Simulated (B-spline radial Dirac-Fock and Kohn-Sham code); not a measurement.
**Photoabsorption cross section of Cf by shell**

System: atomic californium in the configuration [Rn] 5f9 7s2 7p1 (an excited configuration).

Model: Dirac-Hartree-Slater photoionisation with all multipoles and Dirac-Fock thresholds. Program: a radial atomic solver.

Computed thresholds (eV): K 134948.3, L1 26032.9, L2 25121.1, L3 19919.0, M1 6782.2, M2 6368.0, M3 5139.8, M4 4499.7, M5 4262.9, N1 1834.7, N2 1643.7, N3 1310.6, N4 1009.7, N5 949.9, N6 551.8, N7 536.0, O1 435.3, O2 355.9, O3 272.6, O4 154.0, O5 141.4, O6 15.41, O7 13.65, P1 71.24, P2 45.07, P3 30.82, Q1 7.39, Q2 4.23, Q3 3.42.

| photon energy (eV) | total (b) | K (%) | L (%) | M (%) | N (%) | O (%) | P (%) | Q (%) |
| --- | --- | --- | --- | --- | --- | --- | --- | --- |
| 21.22 | 2.326e+06 | – | – | – | – | 70.0 | – | 30.0 |
| 35.9 | 1.444e+07 | – | – | – | – | 47.1 | 51.6 | 1.2 |
| 51.8 | 1.994e+07 | – | – | – | – | 69.2 | 30.4 | 0.4 |
| 80 | 1.984e+07 | – | – | – | – | 90.8 | 9.0 | 0.1 |
| 144 | 5.105e+06 | – | – | – | – | 92.4 | 7.4 | 0.2 |
| 300 | 818800 | – | – | – | – | 87.7 | 11.9 | 0.4 |
| 428 | 857100 | – | – | – | – | 92.9 | 6.9 | 0.3 |
| 695 | 4.297e+06 | – | – | – | 84.9 | 14.4 | 0.7 | 0.0 |
| 1486.9 | 1.724e+06 | – | – | – | 86.9 | 12.5 | 0.6 | 0.0 |
| 2790 | 466300 | – | – | – | 84.7 | 14.4 | 0.9 | 0.0 |
| 5780 | 310400 | – | – | 72.5 | 22.5 | 4.6 | 0.4 | 0.0 |
| 9251.7 | 106400 | – | – | 74.6 | 20.4 | 4.5 | 0.4 | 0.0 |
| 12000 | 55220 | – | – | 74.5 | 20.3 | 4.7 | 0.5 | 0.0 |
| 30000 | 19700 | – | 73.6 | 19.5 | 5.3 | 1.3 | 0.2 | 0.0 |
| 67300 | 2425 | – | 74.7 | 18.6 | 5.1 | 1.3 | 0.2 | 0.0 |
| 150000 | 1145 | 74.9 | 18.8 | 4.6 | 1.3 | 0.3 | 0.1 | 0.0 |
